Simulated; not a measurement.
Gas-phase electronic energies from the program, PBE0-D4/def2-TZVP geometries. CCSD(T)/CBS is the MP2 limit (def2-TZVPP, def2-QZVPP) plus CCSD(T) − MP2 in def2-TZVPP, frozen cores. Functionals use def2-TZVPP. One conformer a species, not always the lowest.

`B[SiH](C)CC` + `[CH3][Al]([OH])[SH]` → `B[SiH](C)S` + `C[CH2][Al]([CH3])[OH]`  (redistribution)

`B[SiH](C)CC`:

Cartesian coordinates in Å:
```
B -1.246 -1.291 1.196
Si -0.490 -0.301 -0.381
C -1.777 0.709 -1.306
C 1.019 0.754 0.027
C 2.169 -0.032 0.647
H -0.594 -1.559 2.165
H -2.373 -1.699 1.185
H -0.034 -1.424 -1.271
H -2.151 1.529 -0.687
H -2.629 0.087 -1.588
H -1.355 1.142 -2.216
H 1.347 1.246 -0.895
H 0.704 1.561 0.699
H 1.865 -0.519 1.577
H 3.022 0.612 0.878
H 2.522 -0.816 -0.028
```

`[CH3][Al]([OH])[SH]`:

```xyz
9

C     0.308    0.827    1.074
Al   -0.324   -0.350   -0.328
O    -1.897   -0.974   -0.253
S     0.910   -0.934   -2.043
H     1.183    0.407    1.579
H     0.606    1.799    0.672
H    -0.469    0.994    1.824
H    -2.279   -1.559   -0.905
H     1.961   -0.210   -1.620
```

`B[SiH](C)S`:

Cartesian coordinates in Å:
```
B -0.940 1.083 1.399
Si 0.247 0.423 -0.079
C 0.423 -1.441 -0.143
S -0.533 1.195 -1.927
H -1.710 1.986 1.256
H -0.863 0.591 2.488
H 1.597 1.014 0.184
H -0.543 -1.919 -0.321
H 1.102 -1.740 -0.945
H 0.827 -1.813 0.802
H 0.393 0.621 -2.714
```

`C[CH2][Al]([CH3])[OH]`:

Cartesian coordinates in Å:
```
C 1.093 0.921 1.329
C 0.331 -0.401 1.222
Al -0.588 -0.705 -0.486
C -0.593 0.569 -1.957
O -1.448 -2.155 -0.744
H 1.873 1.001 0.566
H 0.432 1.781 1.192
H 1.581 1.041 2.301
H -0.412 -0.473 2.027
H 1.012 -1.244 1.402
H -1.049 1.519 -1.657
H -1.145 0.190 -2.820
H 0.424 0.806 -2.284
H -1.512 -2.849 -0.091
```

Q: Is it downhill or uphill in electronic energy at CCSD(T)/CBS, and by how much? (Best estimate.)

A: Computed: Uphill: ΔE = +0.64 eV.

Q: What do these levels give: r2SCAN-D4, PBE0-D4, SCS-MP2/def2-TZVPP, CCSD(T)/def2-TZVPP, SCS-MP2/def2-QZVPP, HF/CBS(def2)? (Estimate.)

A: the program gave: r2SCAN-D4 0.64, PBE0-D4 0.62, SCS-MP2/def2-TZVPP 0.64, CCSD(T)/def2-TZVPP 0.65, SCS-MP2/def2-QZVPP 0.64, HF/CBS(def2) 0.67 eV.

Largest T1 diagnostic among the species: 0.011.

Wall times of runs on species here (9 to 16 atoms): PBE0-D4/def2-TZVPP single point (4 runs), 2.8 to 8.5 s each; r2SCAN-D4/def2-TZVPP single point (4 runs), 2.8 to 13 s each; MP2/def2-QZVPP single point (4 runs), 25 to 56 s each; PBE0-D4/def2-TZVP relaxation (4 runs), 35 s to 2.1 min each; PBE0-D4/def2-TZVP vibrational analysis (3 runs), 2.3 to 5.8 min each; CCSD(T)/def2-TZVPP single point (4 runs), 74 s to 13 min each. They ran on 2 to 4 threads of AMD EPYC 9R14 or Arm Neoverse N1 (where recorded). Some hosts were shared with other jobs. The program was a development build.
